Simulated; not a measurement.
Results of a calculation; reference values are marked as such.
The actinium ion Ac0.3+, configuration [Ar] 3d10 4s2 4p5.7 4d10 4f14 5s2 5p6 5d10 6s2 6p6 6d1 7s2 (fractional occupations, a model configuration). Code: a radial shooting solver on a logarithmic mesh with Libxc functionals. Model: Dirac Kohn-Sham, PBE, spin-unpolarised, spherical densities, point nucleus; open shells are shared between the two j in proportion to 2j + 1.

Radial electron density D(r) = 4 pi r^2 rho(r):

```
   r/bohr * D(r) (the largest magnitude, 170, reaches the edge; | marks zero)
 0.002794 |                     *
 0.003279 |                        *
 0.003848 |                            *
 0.004516 |                                *
 0.005299 |                                    *
 0.006219 |                                       *
 0.007239 |                                         *
 0.008496 |                                           *
  0.00997 |                                           *
   0.0117 |                                          *
  0.01373 |                                        *
  0.01611 |                                      *
  0.01891 |                                     *
  0.02219 |                                      *
  0.02604 |                                          *
  0.03056 |                                              *
  0.03586 |                                                   *
  0.04208 |                                                      *
  0.04938 |                                                     *
  0.05795 |                                                 *
    0.068 |                                             *
   0.0798 |                                           *
  0.09365 |                                              *
   0.1099 |                                                   *
    0.129 |                                                    *
   0.1513 |                                              *
   0.1776 |                                     *
   0.2084 |                               *
   0.2446 |                                *
    0.287 |                                    *
   0.3368 |                                   *
   0.3953 |                            *
   0.4638 |                   *
   0.5443 |             *
   0.6388 |           *
   0.7496 |          *
   0.8797 |        *
    1.032 |     *
    1.202 |   *
     1.41 |  *
    1.655 |  *
    1.942 | *
    2.279 |*
    2.675 |*
    3.139 |*
    3.683 *
    4.322 *
    5.072 *
    5.952 *
    6.985 *
    8.197 *
    9.619 *
    11.29 *
```

D(r) has 4 maxima, at r = 0.00935, 0.0441, 0.123, 0.306 bohr, and minima at 0.0189, 0.0779, 0.220 bohr, inside which lie 2.05, 10.93, 30.19 electrons.

Timing: the run behind this took 0.22 s on one thread (processor not recorded).
